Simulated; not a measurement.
Which method gave which barrier?

Saddle point of CH₅BOS, singlet (CH₅BOS ([CH3][O][BH][SH]) → CH₄O ([CH3][OH]) + BHS ([BH][S]) (still joined by a long B–O bond); bonds formed: O2–H5; bonds broken: S4–H5; bonds weakened to dative contacts: B1–O2), PBE0-D4/def2-TZVP structure:

B1  (-1.057, -0.728, 0.504)
O2  (-0.381, 0.305, -0.321)
C3  (1.027, 0.284, -0.584)
S4  (-1.960, 0.193, 1.649)
H5  (-0.899, 0.983, 0.479)
H6  (-0.842, -1.868, 0.243)
H7  (1.275, -0.672, -1.044)
H8  (1.585, 0.406, 0.346)
H9  (1.252, 1.098, -1.271)
(Å)

Computed with an electronic-structure code (basis: def2-TZVPP, with def2-QZVPP for the basis limit); correlated methods freeze the cores. B3LYP uses VWN-RPA correlation. Extrapolation: Hartree–Fock as exp(−7.88 √X), correlation as X^−2.97. Four methods, as single points on the PBE0-D4 structures, gave these electronic barriers from the start structure: 173.4, 184.8, 203.2, 237.0 kJ/mol.

(1) The methods were, in alphabetical order, B3LYP-D4, BHLYP-D4, BLYP-D4, HF. Which gave which? (Judge from chemistry; the calculation decides.)

T1 diagnostic: at most 0.017.

Answers

(1) The calculation gives: BLYP-D4 173.4; B3LYP-D4 184.8; BHLYP-D4 203.2; HF 237.0 kJ/mol. For comparison, CCSD(T) at an estimated basis limit (MP2 extrapolated from triple and quadruple zeta, plus CCSD(T) − MP2 in triple zeta) gives 181.7 kJ/mol.

Labels in which every atom is bracketed show which atoms are joined, not bond orders.

For scale, one of the runs: CCSD(T)/def2-TZVPP, 205 basis functions, launched by `dft run in.yaml --threads 4 --pin off --events-out ev --progress --plain --max-ram 9574MiB`. Hardware: 4 CPU threads of an Arm Neoverse V1, shared host. Wall time 53 s; peak host memory 2.7 GiB.
